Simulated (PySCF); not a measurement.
Ranking problems on computed properties.

Each SMILES stands for a single optimised conformer of the isolated species, non-relativistic unless stated; the electronic structure was computed with PySCF and density fitting.

The conformers computed, where there is a choice (atom-mapped SMILES and torsion angles):
- `[CH:1]#[C:2][Si@:3]([F:4])([C:5]#[C:6][CH3:7])[CH2:8][CH:9]=[CH2:10]`: C2–Si3–C8–C9 63°, Si3–C8–C9–C10 -109°
- `[CH3:1][CH2:2][O:3][SiH2:4][SiH:5]([SiH3:6])[SiH3:7]`: C1–C2–O3–Si4 69°, C2–O3–Si4–Si5 175°, O3–Si4–Si5–Si6 -52°
- `[CH3:1][SiH2:2][Si@@H:3]([CH2:4][SiH3:5])[O:6][SiH3:7]`: C1–Si2–Si3–C4 68°, Si2–Si3–C4–Si5 170°, Si2–Si3–O6–Si7 -130°
- `[CH:1]#[C:2][Si@:3]([F:4])([C:5]#[C:6][CH3:7])[C:8](=[CH2:9])[CH3:10]`: C2–Si3–C8–C9 -119°
- `[CH2:1]=[C:2]([O:3][SiH3:4])[C@H:5]([CH3:6])[F:7]`: C1–C2–O3–Si4 -2°, C1–C2–C5–C6 107°
- `[CH3:1][O:2][Si@@H:3]1[CH2:4][CH2:5][C@@H:6]1[F:7]`: C1–O2–Si3–C4 166°
- `[CH2:1][Si:2]([C:3]#[N:4])([O:5][SiH3:6])[O:7][SiH3:8]`: C1–Si2–O5–Si6 112°, C1–Si2–O7–Si8 -127°
- `[H]/[N:6]=[CH:5]/[C:4](=[CH:3]/[C:2]#[CH:1])[SiH:7]([CH3:8])[CH3:9]`: C3–C4–C5–N6 0°, C3–C4–Si7–C8 -61°

**Question.** Rank by HOMO energy, lowest first (PBE0/pcSseg-1 at GFN2-xTB geometries).
A. `C[SiH2][Si@@H](C[SiH3])O[SiH3]`
B. `CCC#CC1=C(F)C=C[SiH2]1`
C. `CCO[SiH2][SiH]([SiH3])[SiH3]`
D. `C#C[Si@](F)(C#CC)CC=C`
E. `c1c[n+]([O-])cc(C#N)c1`

**Answer.** C (-7.98 eV), A (-7.61 eV), D (-7.25 eV), E (-7.04 eV), B (-6.16 eV).

**Question.** By how much do the two ends of that ranking differ?

**Answer.** By 1.82 eV, between `CCC#CC1=C(F)C=C[SiH2]1` and `CCO[SiH2][SiH]([SiH3])[SiH3]`.

**Question.** Rank by dipole moment, lowest first (PBE0/pcSseg-1 at GFN2-xTB geometries).
A. `C#C[Si@](F)(C#CC)C(=C)C`
B. `N#Cc1ccc[n+]([O-])c1`
C. `C=C(O[SiH3])[C@H](C)F`
D. `C[SiH2][Si@@H](C[SiH3])O[SiH3]`
E. `CCC#CC1=C(F)C=C[SiH2]1`
F. `C#C[Si@](F)(C#CC)CC=C`

**Answer.** D (0.92 D), E (1.58 D), C (1.88 D), F (2.67 D), A (2.85 D), B (4.10 D).

**Question.** By how much do the two ends of that ranking differ?

**Answer.** By 3.18 D, between `N#Cc1ccc[n+]([O-])c1` and `C[SiH2][Si@@H](C[SiH3])O[SiH3]`.

**Question.** Rank by HOMO–LUMO gap, lowest first (PBE0/pcSseg-1 at GFN2-xTB geometries).
A. `C(#CC)[Si@](C(C)=C)(C#C)F`
B. `C[SiH2][Si@@H](C[SiH3])O[SiH3]`
C. `C1C[Si@@H](OC)[C@H]1F`
D. `C#C[Si@](F)(C#CC)CC=C`

**Answer.** D (6.53 eV), A (6.98 eV), B (7.27 eV), C (7.67 eV).

**Question.** By how much do the two ends of that ranking differ?

**Answer.** By 1.14 eV, between `CO[Si@@H]1CC[C@@H]1F` and `C#C[Si@](F)(C#CC)CC=C`.

**Question.** Rank by smallest rotational constant, highest first (GFN2-xTB).
A. `C#C[Si@](F)(C#CC)C(=C)C`
B. `[SiH3]O[Si@@H]([SiH2]C)C[SiH3]`
C. `[CH2][Si](C#N)(O[SiH3])O[SiH3]` [radical]
D. `[H]/N=C/C(=C/C#C)[SiH](C)C`
E. `CO[Si@@H]1CC[C@@H]1F`

**Answer.** E (1.273 GHz), D (0.800 GHz), C (0.711 GHz), A (0.639 GHz), B (0.488 GHz).

Timing: 10 timed runs behind this (inputs of 13 to 21 atoms) needed 25 s to 2.8 min of wall time each (median 49 s), on one thread of various Arm Neoverse processors. The hosts were shared with other jobs, which can slow a run.
